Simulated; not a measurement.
As5+, 28 electrons, occupied as [Ne] 3s1 3p6 3d10 4s1 (not the ground configuration).

Calculated with a radial shooting solver on a logarithmic mesh with Libxc functionals: Dirac Kohn-Sham, BLYP, spin-unpolarised, spherical densities, point nucleus.

Energy parts (Ry):
total: -4496.20024
kinetic: 4597.52255
electron-nucleus: -10689.98539
Hartree: 1759.23899
exchange-correlation: -162.97640

Orbitals (lengths in bohr, moments of r in powers of bohr; r(90%) holds 90 % of the orbital's charge):
orbital  occ.  eigenvalue (Ry)  r(90%)
1s1/2       2        -867.8118  0.0813
2s1/2       2        -115.4006   0.313
2p1/2       2        -103.8130   0.286
2p3/2       4        -101.1183   0.291
3s1/2       1        -19.82978   0.882
3p1/2       2        -15.91280   0.918
3p3/2       4        -15.53158   0.933
3d3/2       4         -8.78953    1.05
3d5/2       6         -8.73134    1.05
4s1/2       1         -5.45646    2.27
4p1/2       0         -4.47564    2.52
4p3/2       0         -4.42366    2.55
5s1/2       0         -2.54054    4.39

The highest occupied level is 4s1/2 at -74.239 eV. Summed over all electrons, <r^2> = 11.15 bohr^2, which gives a Langevin (diamagnetic) susceptibility term of -8.83 x 10^-6 cm^3/mol. The density falls to 0.001 e/bohr^3 at r = 2.70 bohr.

Run on one thread of a shared host, so times are rough (Arm Neoverse V2): 0.1 s of CPU time, 0.1 s wall, 15 iterations on 2476 mesh points.
